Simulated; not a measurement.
Species: Cf+. Configuration: [Rn] 5f10 7s1 (the NIST ground configuration). Method: Dirac Kohn-Sham, relativistic LDA (MacDonald-Vosko exchange, VWN5 correlation), spin-unpolarised, spherical densities, finite nucleus; open shells fill j = l - 1/2 first; Fermi nuclear charge, rms radius 5.84 fm (estimated from 0.836 A^(1/3) + 0.57 fm); computed with a radial shooting solver on a logarithmic mesh with Libxc functionals.

Radial electron density D(r) = 4 pi r^2 rho(r):

| r (bohr) | D(r) (e/bohr) |
|---|---|
| 0.001558 | 53.78 |
| 0.001828 | 63.91 |
| 0.002146 | 75.23 |
| 0.002518 | 87.59 |
| 0.002931 | 100.0 |
| 0.00344 | 113.4 |
| 0.004037 | 126.4 |
| 0.004737 | 138.2 |
| 0.005559 | 147.9 |
| 0.006524 | 154.4 |
| 0.007656 | 157.1 |
| 0.008913 | 155.9 |
| 0.01046 | 151.2 |
| 0.01227 | 144.6 |
| 0.0144 | 138.8 |
| 0.0169 | 136.7 |
| 0.01984 | 141.1 |
| 0.02328 | 152.7 |
| 0.0271 | 168.1 |
| 0.0318 | 183.7 |
| 0.03732 | 191.9 |
| 0.04379 | 188.2 |
| 0.05139 | 174.7 |
| 0.06031 | 160.5 |
| 0.07077 | 157.2 |
| 0.08239 | 167.9 |
| 0.09669 | 184.4 |
| 0.1135 | 188.5 |
| 0.1332 | 169.9 |
| 0.1563 | 139.9 |
| 0.1834 | 122.3 |
| 0.2152 | 127.9 |
| 0.2505 | 139.6 |
| 0.294 | 134.4 |
| 0.345 | 105.7 |
| 0.4048 | 72.32 |
| 0.4751 | 53.28 |
| 0.5575 | 48.64 |
| 0.6542 | 46.42 |
| 0.7616 | 40.08 |
| 0.8938 | 30.85 |
| 1.049 | 22.91 |
| 1.231 | 17.18 |
| 1.444 | 12.58 |
| 1.695 | 8.504 |
| 1.989 | 5.149 |
| 2.316 | 2.917 |
| 2.718 | 1.533 |
| 3.189 | 0.8261 |
| 3.742 | 0.4648 |
| 4.392 | 0.2530 |
| 5.154 | 0.1193 |
| 6.048 | 0.04477 |
| 7.041 | 0.01349 |
| 8.262 | 0.002744 |
| 9.696 | 0.0003792 |

D(r) has 4 maxima, at r = 0.00784, 0.0385, 0.108, 0.263 bohr, and minima at 0.0165, 0.0675, 0.189 bohr, inside which lie 2.10, 10.78, 30.22 electrons.

Timing: the calculation behind this took 0.22 s of wall time on one thread (processor not recorded).
